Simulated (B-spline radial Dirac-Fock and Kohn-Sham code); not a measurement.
**Form factor and incoherent scattering function of Es⁴⁶⁺**

System: einsteinium as Es⁴⁶⁺ in the configuration [Kr] 4d10 4f7.

Calculated with a radial B-spline solver, using Dirac-Fock orbitals of the configuration average with a finite nucleus. f₀ is the Fourier transform of the spherical electron density, S the Waller-Hartree incoherent function, and s = sin θ/λ.

```tsv
s (Å⁻¹)	f₀	S
0	53.000	0.000
0.05	52.949	0.037
0.1	52.797	0.149
0.15	52.544	0.335
0.2	52.194	0.591
0.25	51.749	0.915
0.3	51.212	1.304
0.35	50.588	1.752
0.4	49.883	2.255
0.45	49.101	2.809
0.5	48.249	3.407
0.6	46.360	4.712
0.7	44.273	6.126
0.8	42.045	7.606
0.9	39.733	9.115
1	37.392	10.620
1.1	35.071	12.100
1.2	32.814	13.537
1.4	28.624	16.254
1.6	25.010	18.750
1.8	22.039	21.047
2	19.683	23.176
2.5	15.848	27.877
3	13.583	31.733
3.5	11.782	34.793
4	10.109	37.206
5	7.374	40.772
6	5.760	43.339
```

f₀ starts at the number of electrons, 53, and has fallen to half at s ≈ 1.52 Å⁻¹. The sum of ⟨r²⟩ over the electrons is 2.765 bohr².
